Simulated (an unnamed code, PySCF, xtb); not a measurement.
Gas-phase reaction R1 → P1 + P2, each structure at its B3LYP-D3(BJ)/def2-TZVP stationary point, reached from a drawn start (curvature not checked).
P1: CH4 (SMILES C), charge 0, multiplicity 1.
P2: CH2O (SMILES C=O), charge 0, multiplicity 1.
R1, C2H6O (SMILES COC) (charge 0, multiplicity 1):
```csv
atom,x (Å),y (Å),z (Å)
C,1.1684,0.0559,-0.0835
O,-0.0359,0.2560,-0.7878
C,-1.1724,-0.0275,-0.0041
H,1.2719,-0.9863,0.2472
H,1.2303,0.7066,0.7993
H,1.9868,0.2968,-0.7603
H,-1.1789,-1.0737,0.3303
H,-2.0498,0.1529,-0.6234
H,-1.2205,0.6192,0.8824
```

P less R. No zero-point or thermal terms.

Frozen-core correlation throughout. CBS(a, b) extrapolates the correlation energy as X⁻³ and adds the Hartree–Fock energy of set b.

Run with the unnamed code with Gaussian orbitals; PySCF for the D3/D4 terms; xtb for the GFN methods. Each number belongs to the level named beside it.

```
level                          reaction energy (eV)
-----------------------------  --------------------
GFN1-xTB                                      1.010
SVWN5/def2-TZVPP                              0.672
PBE-D4/def2-TZVPP                             0.220
revPBE-D3(BJ)/def2-TZVPP                      0.088
revPBE-D4/def2-TZVPP                          0.143
B97M-V/def2-TZVPP                             0.162
MP2/cc-pVTZ                                   0.157
CCSD/cc-pVQZ                                    ___
CCSD(T)/CBS(cc-pVTZ, cc-pVQZ)                   ___
```

What belongs in the gaps?


- CCSD/cc-pVQZ, reaction energy (eV): 0.166
- CCSD(T)/CBS(cc-pVTZ, cc-pVQZ), reaction energy (eV): 0.183
